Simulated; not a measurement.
Stepwise reaction of `CC1=CC(C)=[O+][B-](C)(C)O1` with water, as a gas-phase model of exchange steps in deposition or etching. ΔE in kJ/mol.

Computed with an electronic-structure code on PBE0-D4/def2-TZVP structures; ΔE is electronic, products minus reactants. CBS: MP2 limit from def2 TZ/QZ plus the TZ coupled-cluster correction, frozen cores. This one scheme is used for every species. DFT in def2-TZVPP. B3LYP here is the variant with VWN-RPA as its local correlation; programs differ in this. Each species was taken in one conformer, which may not be the lowest.

| step | reaction | PBE-D4 | B3LYP-D4 | ωB97M-V | CCSD(T)/CBS |
| --- | --- | --- | --- | --- | --- |
| 2 | `CC1=CC(C)=[O+][B-](C)(O)O1` + H₂O → `CC1=CC(C)=[O+][B-](O)(O)O1` + CH₄ | -111.4 | -118.6 | -115.8 | -109.6 |

Problem. Give the row of step 1, `CC1=CC(C)=[O+][B-](C)(C)O1` + H₂O → `CC1=CC(C)=[O+][B-](C)(O)O1` + CH₄. (Best estimate.)

Solution. Computed: 
| step | reaction | PBE-D4 | B3LYP-D4 | ωB97M-V | CCSD(T)/CBS |
| --- | --- | --- | --- | --- | --- |
| 1 | `CC1=CC(C)=[O+][B-](C)(C)O1` + H₂O → `CC1=CC(C)=[O+][B-](C)(O)O1` + CH₄ | -100.6 | -107.6 | -106.1 | -99.2 |

Problem. By hand: ΔE of the 2 steps together at CCSD(T)/CBS.

Solution. (-99.2) + (-109.6) = -208.8 kJ/mol, or -104.4 kJ/mol a step.

In ΔE each step is lower than the one before. All are downhill at CCSD(T)/CBS. PBE-D4 differs from CCSD(T)/CBS by -1.8 to -1.4 kJ/mol a step. Only this route is followed, and other bonds may react first. Isolated molecules leave out the surface, adducts and barriers. Largest T1 diagnostic: 0.016.

Wall-clock times of runs on species here (3 to 23 atoms): PBE0-D4/def2-TZVP vibrational analysis (2 runs), 0.8 to 1.7 s each on 2 threads; CCSD(T)/def2-TZVPP single point (5 runs), 0.3 to 55 s each on 2 to 5 threads, plus one NVIDIA H100 GPU for 3 of the runs. The processor was AMD EPYC 7R13 (where recorded). Some hosts and some GPUs were shared with other jobs. The program was a development build.
